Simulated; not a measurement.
Reaction (cleavage of the B–Si bond): `C[SiH](N)BF` + H₂Se → `FB[SeH]` + `C[SiH2]N`

Calculated with an electronic-structure code (gas phase, PBE0-D4/def2-TZVP geometries, no zero-point term in ΔE). CCSD(T)/CBS adds triple-zeta CCSD(T) − MP2 to the extrapolated MP2 energy (def2 sets, frozen cores). DFT in def2-TZVPP. B3LYP here is the variant with VWN-RPA as its local correlation; programs differ in this. For Se outer-core shells are correlated without core-valence functions, which leaves a few kJ/mol of doubt a bond. Scalar relativity is left out up to krypton. Each species was taken in one conformer, which may not be the lowest.

```json
{"level": "PBE-D4", "ΔE (kJ/mol)": "-103.2", "difference from CCSD(T)/CBS": "4.5"}
{"level": "r2SCAN-D4", "ΔE (kJ/mol)": "-110.5", "difference from CCSD(T)/CBS": "-2.8"}
{"level": "PBE0-D4", "ΔE (kJ/mol)": "-104.5", "difference from CCSD(T)/CBS": "3.2"}
{"level": "B3LYP-D4", "ΔE (kJ/mol)": "-104.3", "difference from CCSD(T)/CBS": "3.4"}
{"level": "ωB97X-V", "ΔE (kJ/mol)": "-102.2", "difference from CCSD(T)/CBS": "5.5"}
{"level": "ωB97M-V", "ΔE (kJ/mol)": "-106.6", "difference from CCSD(T)/CBS": "1.1"}
{"level": "B2PLYP", "ΔE (kJ/mol)": "-109.6", "difference from CCSD(T)/CBS": "-1.9"}
{"level": "PBE", "ΔE (kJ/mol)": "-104.6", "difference from CCSD(T)/CBS": "3.1"}
{"level": "r2SCAN", "ΔE (kJ/mol)": "-111.2", "difference from CCSD(T)/CBS": "-3.5"}
{"level": "PBE0", "ΔE (kJ/mol)": "-105.9", "difference from CCSD(T)/CBS": "1.8"}
{"level": "B3LYP", "ΔE (kJ/mol)": "-106.2", "difference from CCSD(T)/CBS": "1.5"}
{"level": "HF/def2-TZVPP", "ΔE (kJ/mol)": "-107.5", "difference from CCSD(T)/CBS": "0.2"}
{"level": "MP2/def2-TZVPP", "ΔE (kJ/mol)": "-116.3", "difference from CCSD(T)/CBS": "-8.6"}
{"level": "SCS-MP2/def2-TZVPP", "ΔE (kJ/mol)": "-112.2", "difference from CCSD(T)/CBS": "-4.5"}
{"level": "CCSD/def2-TZVPP", "ΔE (kJ/mol)": "-106.0", "difference from CCSD(T)/CBS": "1.7"}
{"level": "CCSD(T)/def2-TZVPP", "ΔE (kJ/mol)": "-107.1", "difference from CCSD(T)/CBS": "0.6"}
{"level": "HF/def2-QZVPP", "ΔE (kJ/mol)": "-107.1", "difference from CCSD(T)/CBS": "0.6"}
{"level": "MP2/def2-QZVPP", "ΔE (kJ/mol)": "-116.5", "difference from CCSD(T)/CBS": "-8.8"}
{"level": "SCS-MP2/def2-QZVPP", "ΔE (kJ/mol)": "-112.1", "difference from CCSD(T)/CBS": "-4.4"}
{"level": "HF/CBS(def2)", "ΔE (kJ/mol)": "-107.0", "difference from CCSD(T)/CBS": "0.7"}
{"level": "MP2/CBS(def2)", "ΔE (kJ/mol)": "-116.9", "difference from CCSD(T)/CBS": "-9.2"}
{"level": "CCSD/CBS(def2)", "ΔE (kJ/mol)": "-106.5", "difference from CCSD(T)/CBS": "1.2"}
{"level": "CCSD(T)/CBS", "ΔE (kJ/mol)": "-107.7", "difference from CCSD(T)/CBS": "0"}
```

Largest T1 diagnostic among the species: 0.012.

CCSD(T)/CBS has its own doubt, a few kJ/mol and more with outer-core shells, so smaller differences from it don't rank the levels.

Wall times of runs on species here (3 to 12 atoms): PBE-D4/def2-TZVPP single point (4 runs), 0.8 to 2.6 s each on 2 to 4 threads; B3LYP-D4/def2-TZVPP single point (4 runs), 0.81 to 4.6 s each on 2 to 4 threads; B97M-V/def2-TZVPP single point (3 runs), 2.3 to 10 s each on 2 threads; wB97M-V/def2-TZVPP single point (4 runs), 1.8 to 12 s each on 2 to 4 threads; MP2/def2-QZVPP single point (3 runs), 8 to 23 s each on 2 to 4 threads; PBE0-D4/def2-TZVP vibrational analysis (3 runs), 4.5 to 96 s each on 2 threads. They ran on AMD EPYC 7R13 or Arm Neoverse V1 (where recorded). Some hosts were shared with other jobs. The program was a development build.
